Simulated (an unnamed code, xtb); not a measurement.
Final energies of H3O4Si (drawn as [O][Si](O)(O)O), multiplicity 2 in kcal/mol relative to the start "torsions set: O3-Si2-O4-H7 = 60 deg, O3-Si2-O5-H8 = 0 deg", each level at its own relaxed geometry (xtb for GFN2-xTB, else the unnamed code in def2-TZVP; the unnamed code runs unrestricted). Saddle points were followed down their imaginary modes. A star marks a level that ends at another structure (bonds, symmetry or shape) than PBE0. A few starts can't show that the lowest structure is among them.

GFN2-xTB has no spin polarisation.

The structure taken as zero, at PBE0/def2-TZVP:

```xyz
8

O     -1.2901     0.8099     1.0842
Si    -0.1935     0.0773     0.0819
O     -0.9701    -1.1324    -0.6690
O      0.4577     1.0052    -1.0817
O      0.9913    -0.3469     1.1188
H     -0.7683    -1.2680    -1.5963
H      1.0253     1.7307    -0.8185
H      0.7478    -0.8758     1.8809
```
Charge 0, spin multiplicity 2.

```json
[
 {"start": "torsions set: O3-Si2-O4-H7 = 60 deg, O3-Si2-O5-H8 = 0 deg", "ends at PBE0 as": "same bonds (C1)", "GFN2-xTB": "0.0", "PBE": "0.0", "PBE0": "0.0"},
 {"start": "torsions set: O3-Si2-O4-H7 = 90 deg, O3-Si2-O5-H8 = 90 deg", "ends at PBE0 as": "same bonds (C1); against the zero: another conformation, H–O–Si–O torsions 32/34/47/70/81/84° against 15/48/54/62/66/106°", "GFN2-xTB": "0.0*", "PBE": "0.9", "PBE0": "?"},
 {"start": "torsions set: O3-Si2-O4-H7 = 120 deg, O3-Si2-O5-H8 = 60 deg", "ends at PBE0 as": "same bonds (C1); against the zero: another conformation, H–O–Si–O torsions 20/25/93/101/102° against 15/48/54/62/66/106°", "GFN2-xTB": "0.0*", "PBE": "0.9*", "PBE0": "1.8"},
 {"start": "flat 2D drawing taken as the geometry", "ends at PBE0 as": "same bonds (C1); against the zero: another conformation, H–O–Si–O torsions 21/25/93/100/102° against 15/48/54/62/66/106°", "GFN2-xTB": "2.4*", "PBE": "0.0*", "PBE0": "1.8"}
]
```

Problem. Estimate the withheld PBE0 energies.

Solution. 
- torsions set: O3-Si2-O4-H7 = 90 deg, O3-Si2-O5-H8 = 90 deg, PBE0: 1.0

* torsions set: O3-Si2-O4-H7 = 90 deg, O3-Si2-O5-H8 = 90 deg, GFN2-xTB: same bonds (C1); against PBE0: sorted bond angles differing by up to 12°; H–O–Si–O torsions 10/44/54/58/65/108° against 32/34/47/70/81/84°.
* torsions set: O3-Si2-O4-H7 = 120 deg, O3-Si2-O5-H8 = 60 deg, GFN2-xTB: same bonds (C1); against PBE0: sorted bond angles differing by up to 14°; H–O–Si–O torsions 10/44/54/58/65/108° against 20/25/93/101/102°.
* torsions set: O3-Si2-O4-H7 = 120 deg, O3-Si2-O5-H8 = 60 deg, PBE: same bonds (C1); against PBE0: another conformation, H–O–Si–O torsions 24/49/60/62/89° against 20/25/93/101/102°.
* flat 2D drawing taken as the geometry, GFN2-xTB: same bonds (C1); against PBE0: sorted bond angles differing by up to 9°; H–O–Si–O torsions 56/59/60/62/66/70° against 21/25/93/100/102°.
* flat 2D drawing taken as the geometry, PBE: same bonds (C1); against PBE0: another conformation, H–O–Si–O torsions 7/48/56/62/64/112° against 21/25/93/100/102°.
